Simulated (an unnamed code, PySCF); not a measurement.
Pulling on the B1–H2 bond in BH5O (SMILES B.O) (multiplicity 1 held, fragments rigid). Energies count from the point at 1.199 Å.
Geometry at that point (charge 0, multiplicity 1):
| atom | x (Å) | y (Å) | z (Å) |
|---|---|---|---|
| B | 0.8751 | 0.0707 | 0.3783 |
| H | 1.2551 | -1.0667 | 0.3823 |
| H | 1.3918 | 0.7923 | -0.4363 |
| H | 0.6617 | 0.5639 | 1.4504 |
| O | -0.7315 | -0.1139 | -0.2325 |
| H | -0.6894 | -0.4888 | -1.1221 |
| H | -1.1429 | 0.7573 | -0.3059 |

U- levels take the lowest unrestricted solution at each point, which mixes spins at long bonds. Active spaces are followed from a long bond inwards. Curves can end on different states.

Cores are frozen in the correlated methods. Rows in 3-21G, 6-31G* carry no dispersion term and start afresh at each structure (6-31G* with six Cartesian d functions). MP2/6-31G* freezes PySCF's default core.

Codes used: unnamed code; PySCF for 3-21G rows, 6-31G* rows. Values without a source in brackets are computed.

Other levels give for the energy at R = 3.838 Å: U-PBE/cc-pVTZ 440.2; U-B3LYP/cc-pVTZ 452.6; U-wB97X-V/cc-pVTZ 464.3; FIC-MRCISD+Q on CASSCF(2,2)/cc-pVTZ 453.2 kJ/mol.

Common cheap choices:

```tsv
level	energy at R = 3.838 Å (kJ/mol)
R-HF/3-21G	725.3
R-HF/6-31G*	714.2
U-HF/6-31G*	373.8
R-MP2/6-31G*	598.5
```

Doubts at one or more of the structures used: a restricted determinant that unrestricted orbitals would lower (R-HF/3-21G, R-HF/6-31G*, R-MP2/6-31G*); a spin-contaminated determinant (U-HF/6-31G*, U-PBE/cc-pVTZ, U-B3LYP/cc-pVTZ, U-wB97X-V/cc-pVTZ).
